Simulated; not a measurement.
Problem. The radium ion Ra6+, configuration [Xe] 4f14 5d9 6s2 6p3 (not the ground configuration). All-electron calculation, non-relativistic Kohn-Sham, PBE, spin-polarised, spherical densities, point nucleus; open shells are filled with parallel spins first (spin-orbit coupling, left out, can overturn this in heavy ions); relativity is left out, which matters for an element this heavy. Program: a radial shooting solver on a logarithmic mesh with Libxc functionals. Some entries of the table are withheld. Estimate them.

orbital,occ.,eigenvalue (hartree),<r> (bohr),<1/r> (bohr^-1)
1s up,1,-3367.553,0.01719,87.44
1s down,1,-3367.548,0.01719,87.44
2s up,1,-580.0843,0.07207,20.69
2s down,1,-580.0750,0.07207,20.69
2p up,3,-560.3438,0.06081,20.73
2p down,3,-560.3346,0.06081,20.73
3s up,1,-145.3755,0.1801,8.109
3s down,1,-145.3697,0.1801,8.109
3p up,3,-135.8259,0.1710,8.071
3p down,3,-135.8195,0.1710,8.071
3d up,5,-117.9949,0.1485,8.016
3d down,5,-117.9868,0.1485,8.016
4s up,1,-37.23421,0.3879,3.634
4s down,1,-37.22437,0.3879,3.634
4p up,3,-32.90986,0.3884,3.554
4p down,3,-32.89914,0.3884,3.554
4d up,5,-24.87657,0.3872,3.395
4d down,5,-24.86433,0.3871,3.395
4f up,7,-13.83090,0.3802,3.134
4f down,7,-13.81781,0.3800,3.135
5s up,1,-9.73333,0.8156,1.651
5s down,1,-9.68489,0.8151,1.652
5p up,3,-8.12424,0.8552,1.560
5p down,3,-8.07445,0.8542,1.562
5d up,5,-5.35274,0.9653,1.358
5d down,4,-5.29709,0.9616,1.362
6s up,1,-3.25690,1.712,0.7550
6s down,1,-3.13830,1.711,0.7580
6p up,3,(1),1.856,(2)
6p down,0,(3),1.865,(4)

Solution. 
(1) 6p up eigenvalue (hartree): -2.75547
(2) 6p up <1/r> (bohr^-1): 0.6936
(3) 6p down eigenvalue (hartree): -2.63617
(4) 6p down <1/r> (bohr^-1): 0.6918

The calculation behind this needed 0.18 s of wall time on one thread (processor not recorded).
